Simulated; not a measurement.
Reactions of CH4BClS (`SCBCl`).

Isolated molecules relaxed with PBE0-D4/def2-TZVP; ΔE leaves out vibrations. CCSD(T)/CBS is the MP2 limit (def2-TZVPP, def2-QZVPP) plus CCSD(T) − MP2 in def2-TZVPP, frozen cores. This one scheme is used for every species. Functionals use def2-TZVPP. B3LYP here is the variant with VWN-RPA as its local correlation; programs differ in this. One conformer a species, not always the lowest. Close contacts that the SMILES don't draw, and that count in the energies: O···B 1.66 Å in `BC(O)O`; O···B 1.70 Å in `BC(O)OBCl`.

| reaction | CCSD(T)/CBS(def2) (eV) |
| --- | --- |
| `SCBCl` + `BC[SiH3]` → `BC([SiH3])BCl` + CH₃SH | -0.34 |
| `SCBCl` + `N=C=O` → `O=C=NBCl` + CH₃SH | -1.04 |
| `SCBCl` + `BC1CO1` → `BCS` + `ClBC1CO1` | 0.05 |
| `SCBCl` + `BN` → `BNCS` + `BCl` | ? |
| `SCBCl` + `BC(O)O` → `BC(O)OBCl` + CH₃SH | -1.26 |
| `SCBCl` + CH₃SH → `SCCS` + `BCl` | ? |

(1) Fill in the missing values. (An estimate is asked.)

Largest T1 diagnostic: 0.018, for `N=C=O`.

Answers

(1) The calculation gave: `SCBCl` + `BN` → `BNCS` + `BCl`: +0.75 eV; `SCBCl` + CH₃SH → `SCCS` + `BCl`: +0.37 eV.

Wall times of runs on species here (4 to 12 atoms): PBE0-D4/def2-TZVPP single point (15 runs), 0.35 to 5 s each; PBE0-D4/def2-TZVP vibrational analysis (13 runs), 3.1 s to 3.1 min each. They ran on 2 to 4 threads of various AMD EPYC, Arm Neoverse and Intel Xeon processors (where recorded). Some hosts were shared, so the times are rough. The program was a development build.
